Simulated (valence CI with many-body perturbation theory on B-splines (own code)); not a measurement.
## Sensitivity of CI+MBPT for Th²⁷⁺

Calculated by valence CI with perturbative core correlation (CI+MBPT): three valence electrons over a frozen Dirac-Fock core [Kr] 4d10 4f14, radial functions for each j: 6 s, 6 p, 5 d, 3 f, 1 g, with the one-electron correlation potential Σ1, the two-electron term Σ2, the three-electron term Σ3, Breit, model QED; selected CI, second order for the rest, scaled by the run's own slope (own B-spline code, finite nucleus).

No measured spectrum was set against this ion. As an estimate, large intervals hold to a few tenths of a per cent, small ones and those within an open d or f shell to about a per cent. The list stops below the first excitations out of the core.

The reference run has the lowest level (5s^2 5p1/2) J=1/2 and an ionisation energy of 851.740 eV. Its largest variational space holds 1759 state functions.

Levels are named by their leading jj configuration (3d3/2^4 stands for four electrons in 3d with j = 3/2), which in mixed levels can hold well under half, so a name can repeat and another be missing. Letters in brackets count levels of one name in rising energy.

Changed runs:
A. highest l in the core sums 6 → 3
B. box radius (bohr) 5.3331 → 6.95; orbitals per symmetry with explicit Σ2 and valence Breit (the others get mean screening factors) 5 → 4
C. selection threshold (hartree) 2e-08 → 1e-05
D. box radius (bohr) 5.3331 → 0.7 (bad on purpose)

Excitation energies of the reference run in cm⁻¹, and shifts in cm⁻¹:

```
                     Level  Reference       A       B         C
        (5s^2 5p3/2) J=3/2     489779    -987     +14      +0.3
        (5s 5p1/2^2) J=1/2     504421   -1266    +4.4      +0.4
(5s 5p1/2 5p3/2) J=3/2 [a]     932578   -6424     +14      +0.3
    (5s 5p1/2 5p3/2) J=5/2     972502   -3839     +15      +0.1
(5s 5p1/2 5p3/2) J=3/2 [b]    1025100    +995     +16      +0.2
    (5s 5p1/2 5p3/2) J=1/2    1032810   +5071     +16      +0.2
    Ionisation energy (eV)    851.740  -0.624  +0.007  +3.5e-05
```

Run D: It gave no result. The program said: "need at least one array to concatenate".

Timing: 5 timed runs behind this (1 unconverged or failed) lasted 33 to 72 s of wall time each (median 65 s), on one thread of Arm Neoverse V2. The hosts were shared with other jobs.
